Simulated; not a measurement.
All-electron atom: Cf23+ in [Xe] 4f14 5d6 7f1 (not the ground configuration). Calculated with a radial shooting solver on a logarithmic mesh with Libxc functionals: Dirac Kohn-Sham, PBE, spin-unpolarised, spherical densities, point nucleus; open shells fill j = l - 1/2 first.

Unscreened Slater integrals over Kohn-Sham orbitals (cm^-1). Large and small components are both included. Empty in this configuration: 7f7/2.

\begin{tabular}{lr}
integral & value \\ \hline
F0(7f5/2,7f5/2) & 94345 \\
F2(7f5/2,7f5/2) & 48928 \\
F4(7f5/2,7f5/2) & 34360 \\
F0(7f5/2,5d5/2) & 125460 \\
F2(7f5/2,5d5/2) & 30378 \\
F4(7f5/2,5d5/2) & 14719 \\
G1(7f5/2,5d5/2) & 6812.4 \\
G3(7f5/2,5d5/2) & 7150.6 \\
G5(7f5/2,5d5/2) & 6408.1 \\
F0(7f5/2,5d3/2) & 125970 \\
F2(7f5/2,5d3/2) & 30003 \\
G1(7f5/2,5d3/2) & 7592.4 \\
G3(7f5/2,5d3/2) & 7543.3 \\
F0(7f5/2,5p3/2) & 126920 \\
F2(7f5/2,5p3/2) & 29183 \\
G2(7f5/2,5p3/2) & 8098.3 \\
G4(7f5/2,5p3/2) & 7197.4 \\
F0(7f5/2,7f7/2) & 94127 \\
F2(7f5/2,7f7/2) & 48800 \\
F4(7f5/2,7f7/2) & 34265 \\
G2(7f5/2,7f7/2) & 48761 \\
G4(7f5/2,7f7/2) & 34244 \\
G6(7f5/2,7f7/2) & 26647 \\
F0(5d5/2,5d5/2) & 280850 \\
F2(5d5/2,5d5/2) & 149340 \\
F4(5d5/2,5d5/2) & 103290 \\
F0(5d5/2,5d3/2) & 284360 \\
F2(5d5/2,5d3/2) & 150960 \\
G2(5d5/2,5d3/2) & 150330 \\
G4(5d5/2,5d3/2) & 103990 \\
F0(5d5/2,5p3/2) & 291180 \\
F2(5d5/2,5p3/2) & 154650 \\
G1(5d5/2,5p3/2) & 195590 \\
G3(5d5/2,5p3/2) & 124840 \\
F0(5d5/2,7f7/2) & 125000 \\
F2(5d5/2,7f7/2) & 30220 \\
F4(5d5/2,7f7/2) & 14674 \\
G1(5d5/2,7f7/2) & 7077.5 \\
G3(5d5/2,7f7/2) & 7285.0 \\
G5(5d5/2,7f7/2) & 6492.2 \\
F0(5d3/2,5d3/2) & 288070 \\
F2(5d3/2,5d3/2) & 153000 \\
F0(5d3/2,5p3/2) & 295250 \\
F2(5d3/2,5p3/2) & 157370 \\
G1(5d3/2,5p3/2) & 199720 \\
G3(5d3/2,5p3/2) & 127700 \\
F0(5d3/2,7f7/2) & 125510 \\
F2(5d3/2,7f7/2) & 29851 \\
G3(5d3/2,7f7/2) & 7661.6 \\
G5(5d3/2,7f7/2) & 6715.1 \\
F0(5p3/2,5p3/2) & 303240 \\
F2(5p3/2,5p3/2) & 163440 \\
F0(5p3/2,7f7/2) & 126450 \\
F2(5p3/2,7f7/2) & 29046 \\
G2(5p3/2,7f7/2) & 8366.5 \\
G4(5p3/2,7f7/2) & 7355.1 \\
F0(7f7/2,7f7/2) & 93912 \\
F2(7f7/2,7f7/2) & 48681 \\
F4(7f7/2,7f7/2) & 34181 \\
F6(7f7/2,7f7/2) & 26597 \\
\end{tabular}

Run time: the calculation behind this took 0.2 s on one thread (processor not recorded).
